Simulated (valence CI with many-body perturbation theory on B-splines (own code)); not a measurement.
Energy levels of Lr⁹⁸⁺

Level of theory: valence CI with perturbative core correlation (CI+MBPT): three valence electrons over a frozen Dirac-Fock core [He], radial functions for each j: 11 s, 11 p, 10 d, 8 f, 5 g, 2 h, with the one-electron correlation potential Σ1 (screened to all orders), the two-electron term Σ2, the three-electron term Σ3, Breit, model QED; selected single and double excitations, second order for the rest, scaled by the run's own slope (own B-spline code, finite nucleus).

No measured spectrum was set against this ion. As an estimate, large intervals hold to a few tenths of a per cent, small ones and those within an open d or f shell to about a per cent.

Levels 91 to 135 of 195, with energies above the lowest level, (2s^2 2p1/2) J=1/2. "Leading %" is the weight of the configuration and term that name the level; weights of strongly mixed levels are sums over their largest components and can fall short, so below about 35 % the name and the second component can differ from the true leading terms, or belong to a minority configuration. In the jj column 3d3/2^4 stands for four electrons in 3d with j = 3/2. Lifetimes count E1, E2, E3, M1 and M2 decay at the calculated energies, and are blank where another channel may lead or the interval is too uncertain; long ones can be off by a factor of two.

```csv
No.,Configuration,Term,J,E (Ry),Leading %,g,Lifetime,Leading jj
91,2s2p4f,⁴D,7/2,2511.5,26,1.140,736 as,2s 2p1/2 4f7/2 (99 %)
92,2s2p3p,⁴D,7/2,2514.2,75,1.293,2.42 fs,2s 2p3/2 3p3/2 (75 %)
93,2s2p4f,²G,9/2,2514.5,44,1.149,736 as,2s 2p1/2 4f7/2 (100 %)
94,2s2p4f,²D,5/2,2514.7,41,1.098,725 as,2s 2p1/2 4f7/2 (100 %)
95,2s2p3p,⁴D,7/2,2514.8,24,1.194,959 as,2s 2p1/2 4f7/2 (76 %)
96,2s2p3p,²P,3/2,2515.7,55,1.436,874 as,2s 2p3/2 3p3/2 (100 %)
97,2s2p3p,⁴P,5/2,2517.9,53,1.357,987 as,2s 2p3/2 3p3/2 (100 %)
98,2s2p3p,²S,1/2,2518.6,47,1.283,530 as,2s 2p3/2 3p3/2 (100 %)
99,2s2p3d,⁴D°,5/2,2522.2,43,1.179,132 as,2s 2p3/2 3d3/2 (100 %)
100,2s2p3d,²F°,7/2,2522.9,49,1.147,133 as,2s 2p3/2 3d3/2 (99 %)
101,2s2p3d,⁴D°,3/2,2523.0,43,1.271,123 as,2s 2p3/2 3d3/2 (100 %)
102,2s2p3d,⁴P°,1/2,2524.0,81,2.041,137 as,2s 2p3/2 3d3/2 (100 %)
103,2s2p3p,²D,5/2,2526.0,70,1.234,763 as,2s 2p3/2 3p3/2 (100 %)
104,2p²4p,²P°,3/2,2526.3,37,1.316,1.16 fs,2p1/2^2 4p3/2 (98 %)
105,2p²4d,²D,3/2,2528.1,41,0.801,1.02 fs,2p1/2^2 4d3/2 (94 %)
106,2s2p3p,²P,3/2,2528.3,52,1.185,855 as,2s 2p3/2 3p3/2 (95 %)
107,2s2p3p,²S,1/2,2528.9,58,1.694,2.01 fs,2s 2p3/2 3p3/2 (100 %)
108,2s2p3d,²D°,3/2,2533.1,61,0.874,120 as,2s 2p3/2 3d3/2 (99 %)
109,2s2p3d,²F°,5/2,2533.5,67,0.900,128 as,2s 2p3/2 3d3/2 (99 %)
110,2s2p3d,²P°,1/2,2534.7,72,0.593,118 as,2s 2p3/2 3d3/2 (100 %)
111,2p²4d,²D,5/2,2543.4,38,1.183,464 as,2p1/2^2 4d5/2 (98 %)
112,2p²4f,²F°,5/2,2544.1,43,0.840,693 as,2p1/2^2 4f5/2 (98 %)
113,2p²3p,⁴D°,5/2,2549.4,50,1.382,618 as,2p1/2 2p3/2 3p3/2 (100 %)
114,2p²3p,²P°,1/2,2549.8,38,1.531,635 as,2p1/2 2p3/2 3p3/2 (99 %)
115,2p²3p,²F°,7/2,2550.0,61,1.174,662 as,2p1/2 2p3/2 3p3/2 (92 %)
116,2p²3p,²D°,3/2,2550.0,52,1.053,671 as,2p1/2 2p3/2 3p3/2 (99 %)
117,2p²4f,²F°,7/2,2551.1,38,1.130,732 as,2p1/2^2 4f7/2 (92 %)
118,2p²3p,⁴S°,3/2,2553.3,36,1.411,610 as,2p1/2 2p3/2 3p3/2 (100 %)
119,2p²3p,²D°,5/2,2553.6,66,1.138,603 as,2p1/2 2p3/2 3p3/2 (97 %)
120,2s2p3d,⁴F°,9/2,2555.5,100,1.280,199 fs,2s 2p3/2 3d5/2 (100 %)
121,2p²3d,⁴F,5/2,2555.8,48,0.916,838 as,2p1/2 2p3/2 3d3/2 (100 %)
122,2p²3d,⁴F,3/2,2556.1,43,0.906,341 as,2p1/2 2p3/2 3d3/2 (100 %)
123,2p²3p,²P°,1/2,2556.8,85,0.559,601 as,2p1/2 2p3/2 3p3/2 (97 %)
124,2p²3d,²G,7/2,2556.9,58,0.953,1.25 fs,2p1/2 2p3/2 3d3/2 (100 %)
125,2p²3d,⁴D,1/2,2557.1,76,0.314,481 as,2p1/2 2p3/2 3d3/2 (100 %)
126,2s2p3d,²D°,5/2,2558.5,41,1.279,182 as,2s 2p3/2 3d5/2 (97 %)
127,2p²3d,²D,5/2,2558.5,39,1.087,99.7 as,2p1/2 2p3/2 3d3/2 (99 %)
128,2s2p3d,⁴D°,7/2,2558.8,56,1.261,118 as,2s 2p3/2 3d5/2 (99 %)
129,2p²3d,²D,3/2,2558.8,48,1.057,109 as,2p1/2 2p3/2 3d3/2 (100 %)
130,2s2p3d,²D°,3/2,2560.0,39,1.165,183 as,2s 2p3/2 3d5/2 (98 %)
131,2p²3d,²P,1/2,2560.2,40,1.420,107 as,2p1/2 2p3/2 3d3/2 (100 %)
132,2s2p3d,²P°,1/2,2562.2,79,0.819,148 as,2s 2p3/2 3d5/2 (97 %)
133,2s2p3d,²F°,7/2,2567.8,72,1.152,432 as,2s 2p3/2 3d5/2 (100 %)
134,2s2p3d,²D°,5/2,2569.5,62,1.132,107 as,2s 2p3/2 3d5/2 (100 %)
135,2s2p3d,²P°,3/2,2569.9,69,1.239,153 as,2s 2p3/2 3d5/2 (100 %)
```

Where two levels of one J and parity lie close, their mixing, g and order are uncertain.

Cost: the calculation behind this needed 91 s of wall time on one thread of Arm Neoverse V1. The host was shared, so the time is rough.
